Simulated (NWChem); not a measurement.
CH7GaS; SMILES of its parts S.[GaH2][CH3]

```xyz
10

Ga    -0.4623    -0.7213    -0.0001
H     -1.2805    -0.6553     1.3586
H     -1.2640    -0.6406    -1.3678
C      1.3958    -1.4471     0.0072
H      1.9604    -1.1417    -0.8804
H      1.3458    -2.5433     0.0028
H      1.9507    -1.1485     0.9031
S      0.0809     1.9412     0.0171
H      1.0016     1.9580     1.0040
H      1.0140     1.9679    -0.9578
```
Atoms are numbered in this order, from 1.

Computed with NWChem. Pople sets run with spherical d functions. STO-3G and 3-21G are far too small for this property and stand as cheap habits. Geometry: optimised at B3LYP/6-31G* (spherical d). GIAO values for the isolated, static molecule; σ is the absolute isotropic shielding, δ = σ(reference) − σ with the isolated reference molecule computed at the same levels (13C: tetramethylsilane, 1H: tetramethylsilane).

For level B3LYP/6-31G*:

```yaml
"σ Ga1 (ppm)": 1584.1
"δ H2 (ppm)": 5.63
"δ C4 (ppm)": 1.3
"δ H5 (rotor mean) (ppm)": -0.20
"σ S8 (ppm)": 655.5
"δ H9 (ppm)": 1.46
```

How do the values read with level Hartree-Fock/STO-3G instead?

The σ Ga1 (ppm) is 1434.0. The δ H2 (ppm) is 3.66, the δ C4 (ppm) is -9.5 and the δ H5 (rotor mean) (ppm) is -0.42. The σ S8 (ppm) comes out as 904.6 and the δ H9 (ppm) is 1.66.
